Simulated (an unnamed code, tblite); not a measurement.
Cost and result up the ladder for Cu(IH)Ph (C₉H₉CuN₂) (21 atoms). The state is a singlet with charge 0. Geometry: PBE-D4/def2-SVP.

| atom | x (Å) | y (Å) | z (Å) |
| --- | --- | --- | --- |
| Cu1 | -0.2189 | -0.3340 | 0.1887 |
| C2 | -1.1906 | -1.7461 | 1.0106 |
| N3 | -1.2145 | -3.0759 | 0.6900 |
| C4 | -2.0464 | -3.8186 | 1.5133 |
| C5 | -2.5837 | -2.9263 | 2.4059 |
| N6 | -2.0481 | -1.6912 | 2.0752 |
| H7 | -0.6650 | -3.4527 | -0.0824 |
| H8 | -2.1904 | -4.8975 | 1.4058 |
| H9 | -3.2882 | -3.0742 | 3.2294 |
| H10 | -2.2525 | -0.8151 | 2.5560 |
| C11 | 0.7525 | 1.0885 | -0.6355 |
| C12 | 0.1985 | 1.8755 | -1.6792 |
| C13 | 0.9048 | 2.9263 | -2.2901 |
| C14 | 2.2102 | 3.2328 | -1.8735 |
| C15 | 2.7936 | 2.4772 | -0.8439 |
| C16 | 2.0736 | 1.4297 | -0.2435 |
| H17 | -0.8252 | 1.6673 | -2.0366 |
| H18 | 0.4341 | 3.5115 | -3.0978 |
| H19 | 2.7691 | 4.0553 | -2.3482 |
| H20 | 3.8182 | 2.7071 | -0.5066 |
| H21 | 2.5690 | 0.8604 | 0.5625 |

The unnamed code on 4 threads of Intel Xeon 6975P-C on a shared host; xTB runs through tblite on one thread. Times are rough, summed over both states, and most runs start from the orbitals of an earlier one. No level here is sound enough to serve as a yardstick. The other state is a doublet.

The xTB rows come from tblite. HOMO above LUMO, or a gap near zero within one spin, warns that the state may not be the lowest or that an electron is smeared out.

Run but left out: B2PLYP/def2-TZVP (singlet: restricted singlet, unstable in another Hartree–Fock run and untested here).

Raw xTB energies of ions are shifted by several eV.

```tsv
level	functions	vertical IE (eV)	remarks
GFN1-xTB	71	12.26	–
PBE0-D4/def2-TZVP	440	7.11	restricted SCF unstable in HF (singlet)
GFN2-xTB	62	10.98	–
PBE-D4/def2-TZVP	440	7.05	gap within one spin near zero (+1 doublet), restricted SCF unstable in HF (singlet)
```

Problem. Estimate how long each takes.

Solution. PBE-D4/def2-TZVP 34 s; PBE0-D4/def2-TZVP 2.9 min. On shared hardware such times vary by a factor of up to 3.

Wall-clock times with 21 atoms in the input: PBE-D4/def2-TZVP single point in the unnamed code (2 runs), 17 s each on 4 threads; PBE0-D4/def2-TZVP single point in the unnamed code (2 runs), 27 s to 2.4 min each on 4 threads. They ran on Intel Xeon 6975P-C. The times give a sense of scale, and aren't a controlled comparison. The machines were shared, and the unnamed code was a development build.
